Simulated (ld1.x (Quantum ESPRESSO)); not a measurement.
**Scattering properties, PAW potential for Dy (Z = 66)**

ld1.x (Quantum ESPRESSO) 7.5 input, shortened:

```
&input
   title='Dy', zed=66., rel=1, dft='PW91', iswitch=3,
   config='[Xe] 4f10 5d0 6s2 6p0'
 /
 &inputp
   pseudotype=3, lpaw=.true., tm=.true., lloc=-2, rcloc=1.70,
   nlcc=.true., new_core_ps=.true., rcore=0.75,
   which_augfun='BESSEL', rmatch_augfun=1.00
 /
8
5S  1  0   2.00   0.00  1.95  2.15  0.0
6S  2  0   2.00   0.00  1.95  2.15  0.0
5P  2  1   6.00   0.00  2.05  2.55  0.0
6P  3  1   0.00   0.00  2.05  2.55  0.0
4D  3  2  10.00   0.00  1.00  1.10  0.0
5D  4  2   0.00   0.00  1.00  1.10  0.0
4F  4  3  10.00   0.00  1.50  1.60  0.0
4F  4  3   0.00   0.65  1.50  1.60  0.0
 &test
   configts(1)='4d10 4f10 5s2 5p6 5d0 6s2 6p0'
 /
```

The phase is arctan(r·u′/u) with u = r·R(r), unwrapped; energies in Ry, scanned from -13 to 5 Ry. A pole is an energy at which the radial function vanishes at the test radius. The pseudo phase is shifted by a multiple of π to meet the all-electron one at the reference energy, and phase errors are pseudo minus all-electron; the curves can meet again beyond the range given. Levels narrower than the energy grid can be missing from the lists of poles.

```tsv
channel	radius (bohr)	reference energy (Ry)	poles, all-electron	poles, pseudo	unbroken range about the reference energy with phases within 0.05 rad	phase error 1 Ry above the reference energy (rad)
s	2.76	-0.28	-3.53, 3.10	-3.53, 2.96	below 4.2	-0.003
p	2.76	-0.09	-1.65, 4.62	-1.65	-11.0 to 1.4	+0.009
d	2.76	-0.09	0.93	0.94	below 3.1	+0.001
f	2.76	-0.23	-0.19, 4.02	-0.19, 4.03	the whole range	+0.000
```

The ghost test of this file was not conclusive. Its overlap operator is not positive definite in a basis up to 400 Ry (lowest eigenvalue p -0.09), so the file is unfit for use: the generalised eigenproblem breaks down once the basis is large enough, and its test numbers describe a broken file.

Phases in the p channel:

| E (Ry) | all-electron | pseudo |
| --- | --- | --- |
| -13.00 | 1.468 | 1.468 |
| -12.04 | 1.463 | 1.464 |
| -11.08 | 1.458 | 1.471 |
| -10.12 | 1.452 | 1.452 |
| -9.16 | 1.446 | 1.446 |
| -8.20 | 1.438 | 1.438 |
| -7.24 | 1.428 | 1.428 |
| -6.28 | 1.416 | 1.416 |
| -5.32 | 1.399 | 1.399 |
| -4.36 | 1.374 | 1.375 |
| -3.40 | 1.329 | 1.330 |
| -2.44 | 1.160 | 1.162 |
| -1.48 | -1.654 | -1.654 |
| -0.52 | -1.839 | -1.839 |
| 0.44 | -2.085 | -2.084 |
| 1.40 | -3.313 | -3.261 |
| 2.36 | -4.392 | -4.358 |
| 3.32 | -4.601 | -4.573 |
| 4.28 | -4.690 | -4.658 |

Run time: the run behind this took 12 s of wall time on one thread (processor not recorded).
